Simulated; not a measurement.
Reactions of `CC(C)(C)C[SiH3]`.

Isolated molecules relaxed with PBE0-D4/def2-TZVP; ΔE leaves out vibrations. CBS: MP2 limit from def2 TZ/QZ plus the TZ coupled-cluster correction, frozen cores. This one scheme is used for every species. Functionals use def2-TZVPP. B3LYP here is the variant with VWN-RPA as its local correlation; programs differ in this. Open shells (•) are unrestricted, without spin–orbit coupling. Elements past krypton have def2 core potentials. For Ga, Ta outer-core shells are correlated without core-valence functions, which leaves a few kJ/mol of doubt a bond. Scalar relativity is left out up to krypton. One conformer a species, not always the lowest.

| reaction | CCSD(T)/CBS(def2) (kJ/mol) |
| --- | --- |
| `CC(C)(C)C[SiH3]` → `C[C](C)C`• + `[CH2][SiH3]`• | 373 |
| `CC(C)(C)C[SiH3]` + `CBN` → `CB(N)C[SiH3]` + `CC(C)C` | -53 |
| `CC(C)(C)C[SiH3]` → `CC(C)(C)C` + `[SiH2]` | 223 |
| `CC(C)(C)C[SiH3]` → `C[SiH3]` + `C=C(C)C` | ? |
| `CC(C)(C)C[SiH3]` + `OCS[SiH3]` → `[SiH3]OCS[SiH3]` + `CC(C)(C)C` | ? |
| `CC(C)(C)C[SiH3]` + `COC=O` → `O=COC[SiH3]` + `CC(C)(C)C` | 8 |
| `CC(C)(C)C[SiH3]` + `[NH]=[Ta]([NH2])([NH2])[OH]` → `CC(C)(C)[N]=[Ta]([NH2])([NH2])[OH]` + `C[SiH3]` | ? |
| `CC(C)(C)C[SiH3]` + `O[SiH2]S` → `O[SiH2]SC[SiH3]` + `CC(C)C` | 21 |
| `CC(C)(C)C[SiH3]` + `[CH3][Ga]([CH3])[OH]` → `[CH3][Ga]([CH3])[O][SiH3]` + `CC(C)(C)C` | -118 |
| `CC(C)(C)C[SiH3]` + H₂O → `CC(C)(C)CO` + SiH₄ | 75 |

Fill in the missing values. (Estimate.)

The program gave: `CC(C)(C)C[SiH3]` → `C[SiH3]` + `C=C(C)C`: +84.9 kJ/mol; `CC(C)(C)C[SiH3]` + `OCS[SiH3]` → `[SiH3]OCS[SiH3]` + `CC(C)(C)C`: -95.3 kJ/mol; `CC(C)(C)C[SiH3]` + `[NH]=[Ta]([NH2])([NH2])[OH]` → `CC(C)(C)[N]=[Ta]([NH2])([NH2])[OH]` + `C[SiH3]`: -17.5 kJ/mol.

Largest T1 diagnostic: 0.018, for `[NH]=[Ta]([NH2])([NH2])[OH]`.

Wall-clock times of runs on species here (3 to 23 atoms): PBE0-D4/def2-TZVPP single point (23 runs), 0.2 to 15 s each on 2 to 6 threads, plus one NVIDIA H100 GPU for 5 of the runs; PBE0-D4/def2-TZVP vibrational analysis (17 runs), 0.8 s to 4.7 min each on 2 to 4 threads, plus one NVIDIA H100 GPU for one of the runs. They ran on various AMD EPYC, Arm Neoverse and Intel Xeon processors (where recorded). Some hosts and some GPUs were shared with other jobs. The program was a development build.
